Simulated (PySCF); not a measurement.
Predicted microwave data (wB97X-D/def2-SVPD in PySCF (dipole) on a GFN2-xTB geometry, gas phase) for one isomer of C2H9FOSi2:

| Quantity | Value |
| --- | --- |
| Rotational constants | A = 3120, B = 1346, C = 1182 MHz |
| Dipole components | \|μa\| = 1.01 D, \|μb\| = 0.25 D, \|μc\| = 1.21 D |
| Inertial defect | -110.07 u·Å² |
| κ | -0.83 |

Question: Which structure is it? (One computed conformer of each.)
A. `[CH3:1][O:2][C@@H:3]([F:4])[SiH2:5][SiH3:6]` with C1–O2–C3–F4 66°, O2–C3–Si5–Si6 -46°
B. `[CH3:1][SiH2:2][O:3][SiH2:4][CH2:5][F:6]` with C1–Si2–O3–Si4 59°, Si2–O3–Si4–C5 -162°, O3–Si4–C5–F6 180°

Answer: A. It is CO[C@@H](F)[SiH2][SiH3], an asymmetric top, point group C1. The candidates at the same level (rigid rotor, commonest isotopes):

```
                 SMILES  A (MHz)  B (MHz)  C (MHz)  μa (D)  μb (D)  μc (D)  Δ (u·Å²)  point group                        rotor
CO[C@@H](F)[SiH2][SiH3]     3120     1346     1182    1.01    0.25    1.21   -110.07           C1               asymmetric top
       C[SiH2]O[SiH2]CF     6359    815.5    802.0    2.24    0.25    0.39    -69.07           C1  near-prolate asymmetric top
```

`C[SiH2]O[SiH2]CF` has A 104 % too high. No structure here is proved a minimum.

Timing: of two timed runs behind this (TDDFT wB97X-D/def2-SVPD; inputs of 15 atoms), the shorter took 64 s of wall time and the longer 67 s, on one thread of Arm Neoverse N1 (where recorded). Some hosts were shared with other jobs.
